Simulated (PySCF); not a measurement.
# A ladder of Hamiltonians for No(92+) (nobelium, charge +92)

Occupied: 1s1/2, 2s1/2, 2p1/2, 2p3/2. Hartree-Fock calculated with PySCF 2.14 in an even-tempered Gaussian basis (18 s from 32 bohr⁻², ratio 2.3; 16 p from 38 bohr⁻², ratio 2.3), Gaussian nucleus throughout. NR is non-relativistic, sf-X2C the spin-free one-electron X2C Hamiltonian, X2C adds the bare one-electron spin-orbit term, X2C-SNSO screens it by Boettger's factors, DC is four-component Dirac-Coulomb, and the Gaunt and Breit terms are added at first order (total energies over the DC spinors, levels after relaxing the spinors in that mean field). QED terms are absent. Levels marked empty are virtual spinors of this ion.

| Hamiltonian | E (hartree) | E − E(DC) (hartree) | CPU seconds |
| --- | --- | --- | --- |
| NR | -19926.9219 | 3336.0636 | 0.63 |
| sf-X2C | -23104.3255 | 158.6600 | 0.51 |
| X2C | -23248.6028 | 14.3827 | 0.51 |
| X2C-SNSO | -23241.9033 | 21.0822 | 0.51 |
| DC | -23262.9855 | 0.0000 | 28 |
| DC+Gaunt | -23220.2687 | 42.7168 | 48 |
| DC+Breit | -23223.7106 | 39.2749 | 130 |

| level (eV) | NR | sf-X2C | X2C | X2C-SNSO | DC | DC+Gaunt | DC+Breit |
| --- | --- | --- | --- | --- | --- | --- | --- |
| 1s1/2 | -134965.9 | -160704.2 | -160582.3 | -160588.0 | -160877.6 | -160169.3 | -160212.7 |
| 2s1/2 | -31503.5 | -39249.3 | -39218.1 | -39219.5 | -39272.7 | -39184.6 | -39191.9 |
| 2p1/2 | -30967.5 | -33356.8 | -38550.9 | -38404.0 | -38465.0 | -38312.6 | -38324.7 |
| 2p3/2 | -30967.5 | -33356.8 | -31711.8 | -31741.0 | -31769.7 | -31685.3 | -31698.0 |
| 3s1/2 (empty) | -13397.1 | -15870.2 | -15864.5 | -15864.7 | -15877.7 | -15853.6 | -15856.8 |
| 3p1/2 (empty) | -13211.0 | -14202.3 | -15626.8 | -15587.7 | -15604.2 | -15564.7 | -15569.3 |
| 3p3/2 (empty) | -13211.0 | -14202.3 | -13733.6 | -13742.0 | -13748.3 | -13725.9 | -13730.5 |

```tsv
interval (eV)	X2C	X2C-SNSO	DC	DC+Gaunt	DC+Breit
2p3/2 − 2p1/2	6839	6663	6695	6627	6627
3p3/2 − 3p1/2	1893	1846	1856	1839	1839
```

Weight of the small component: 1s1/2 0.163, 2s1/2 0.0401, 2p1/2 0.0402, 2p3/2 0.0328, 3s1/2 0.0159, 3p1/2 0.0158, 3p3/2 0.0138.

Koopmans' value for the highest occupied level at DC+Breit: 31698.0 eV, against an ionisation energy of 31700 ± 400 eV (theoretical estimate listed by NIST; NIST Atomic Spectra Database, ionization energies); the former lacks relaxation, correlation, QED and recoil.

The whole ladder took 220 s of wall time on 1 thread of Neoverse-N1 (shared host), launched as `OMP_NUM_THREADS=1 python relrun2.py TASK.json OUT` (a driver that calls PySCF for each Hamiltonian).
